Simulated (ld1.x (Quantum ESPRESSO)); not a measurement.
**Building the TM potential for lithium (PBE, scalar-relativistic).**

ld1.x (Quantum ESPRESSO) 7.5 input, shortened:

```
&input
   title='Li', zed=3., rel=1, dft='PBE', iswitch=3,
   config='[He] 2s1 2p0'
 /
 &inputp
   pseudotype=2, tm=.true., lloc=1,
   nlcc=.false.
 /
2
1S  1  0   2.00   0.00  0.70  0.70  0.0
2P  2  1   0.00   0.00  4.20  4.20  0.0
 &test
   configts(1)='1s2 2s1 2p0'
 /
```

Occupied shells without a wave of their own: 2s. They enter only through the test configuration that unscreens the potential.

All-electron outer shells of the reference configuration (PBE, scalar-relativistic, ld1.x):

| shell | level (eV) | outermost node (bohr) | outermost maximum (bohr) |
| --- | --- | --- | --- |
| 1s | -51.85 | – | 0.36 |
| 2s | -2.87 | 0.83 | 3.12 |
| 2p | -1.09 | – | 3.81 |

**Question.** Does the generator finish with these settings?

**Answer.** Yes, a potential is produced.

**Question.** Estimate the cutoffs (Ry, on a coarse ladder) from which the occupation-weighted sum of valence levels, in a spherical-Bessel basis at the reference potential, stays within 10 and 1 mRy of its value at 400 Ry.

**Answer.** 160 Ry and over 300 Ry.

**Question.** What does a ghost test show?

**Answer.** No extra level below or beside the all-electron valence levels (s, p, d, f tested).

**Question.** Which valence shell sets the plane-wave cutoff?

**Answer.** 1s: its level needs 300 Ry to come within 1 mRy, against 110 Ry for 2s.

**Question.** Tests: 1s2 2s0 2p0; 1s2 2s0.5 2p0; 1s2 2s0 2p1; 1s1 2s1 2p0. Which has the largest error in its energy relative to the reference configuration, and how large is it?

**Answer.** 1s2 2s0 2p0, with -313 meV (all-electron minus pseudo) on +5.30 eV.

Time and hardware: the calculation behind this took 2.1 s of wall time on one thread (processor not recorded).
